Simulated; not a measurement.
A set of 12 reactions (redistribution), with CCSD(T)/CBS values in kJ/mol:

| reaction | ΔE |
| --- | --- |
| `BC(F)BC` + `CC(C)[SiH3]` → `CBC(C)C` + `BC(F)[SiH3]` | 17.9 |
| `CO[SiH2][O][GeH3]` + `[CH3][AlH][Cl]` → `[Cl][AlH][GeH3]` + `CO[SiH2]OC` | 106.3 |
| `[NH2][Ga]([NH2])[Cl]` + `C[O][K]` → `C[O][Ga]([NH2])[NH2]` + `[Cl][K]` | -74.9 |
| `C[BH][AlH][OH]` + `S[CH2][SbH2]` → `CB[CH2][SbH2]` + `[OH][AlH][SH]` | -253.8 |
| `CO[Si](O)(F)F` + `Cl[CH2][GeH3]` → `O[Si](F)(F)CCl` + `C[O][GeH3]` | 79.2 |
| `C[BH][AlH][OH]` + `C=C[O][InH2]` → `C[BH][InH2]` + `C=C[O][AlH][OH]` | -106.3 |
| `CO[SiH2][O][GeH3]` + `O[SiH](O)O[SiH](F)F` → `F[SiH](F)[O][GeH3]` + `CO[SiH2]O[SiH](O)O` | -10.9 |
| `[OH][Al]([Cl])[Br]` + `[OH][Nb]([F])([F])([F])[F]` → `[F][Al]([Cl])[Br]` + `[OH][Nb]([OH])([F])([F])[F]` | -12.7 |
| `[CH3][GaH][Cl]` + `C=CCC1BC1` → `C=C[CH2][GaH][Cl]` + `CC1BC1` | 2.2 |
| `C[SiH2][AsH2]` + `OC[AsH2]` → `C[SiH2]C[AsH2]` + `O[AsH2]` | -38.3 |
| `F[SiH2]N[SiH2]Cl` + `C=C[SiH2]O[SiH3]` → `C=C[SiH2]O[SiH2]F` + `[SiH3]N[SiH2]Cl` | -3.5 |
| `F[SiH2]N[SiH2]Cl` + `[CH3][AlH][CH2]F` → `[CH3][AlH][SiH2]F` + `FCN[SiH2]Cl` | 101.7 |

Gas-phase electronic energies from the program, PBE0-D4/def2-TZVP geometries. CCSD(T)/CBS is the MP2 limit (def2-TZVPP, def2-QZVPP) plus CCSD(T) − MP2 in def2-TZVPP, frozen cores. This one scheme is used for every species. Functionals use def2-TZVPP. B3LYP here is the variant with VWN-RPA as its local correlation; programs differ in this. Elements past krypton have def2 core potentials. For As, Br, Ga, Ge, In, K, Nb, Sb outer-core shells are correlated without core-valence functions, which leaves a few kJ/mol of doubt a bond. Scalar relativity is left out up to krypton. One conformer a species, not always the lowest.

Question: Give the mean, mean absolute and largest difference (level minus CCSD(T)/CBS, kJ/mol) for: r2SCAN-D4, B3LYP-D4, ωB97X-V, B2PLYP, PBE, r2SCAN, PBE0, B3LYP, HF/def2-TZVPP, MP2/def2-TZVPP, CCSD/def2-TZVPP, CCSD(T)/def2-TZVPP, MP2/def2-QZVPP, CCSD/CBS(def2). (Best estimate.)

Answer: The calculation gave: 
```csv
level,mean,mean absolute,largest
r2SCAN-D4,-0.8,4.3,9.7
B3LYP-D4,-0.2,3.6,6.7
ωB97X-V,0.3,3.5,10.1
B2PLYP,0.1,2.1,5.7
PBE,-0.7,10.1,-24.5
r2SCAN,-0.7,4.4,9.7
PBE0,-0.9,6.4,-19.4
B3LYP,0.2,4.7,9.8
HF/def2-TZVPP,0.4,6.1,-19.4
MP2/def2-TZVPP,-0.7,4.5,12.2
CCSD/def2-TZVPP,-0.7,2.4,-8.5
CCSD(T)/def2-TZVPP,-0.8,1.8,-4.9
MP2/def2-QZVPP,-0.2,4.3,12.3
CCSD/CBS(def2),0.1,1.4,-3.6
```

The largest T1 diagnostic in the set is 0.020, for `[OH][Nb]([F])([F])([F])[F]` (customary mark 0.02).

CCSD(T)/CBS is a level of theory with its own doubt, and the functionals carry their triple-zeta basis error, so these figures describe this set and don't rank the functionals.

Wall times of runs on species here (2 to 16 atoms): PBE0-D4/def2-TZVPP single point (45 runs), 0.91 to 16 s each on 2 to 4 threads, plus one NVIDIA H100 GPU for 4 of the runs; wB97X-V/def2-TZVPP single point (45 runs), 2 to 28 s each on 2 to 4 threads, plus one NVIDIA H100 GPU for 4 of the runs; PBE0-D4/def2-TZVP relaxation (45 runs), 3.2 s to 9 min each on 2 to 4 threads, plus one NVIDIA H100 GPU for 6 of the runs; CCSD(T)/def2-QZVPP single point (4 runs), 4.1 s to 4 min each on 2 to 3 threads, plus one NVIDIA H100 GPU for 3 of the runs. They ran on various AMD EPYC, Arm Neoverse and Intel Xeon processors (where recorded). Some hosts and some GPUs were shared with other jobs. The program was a development build.
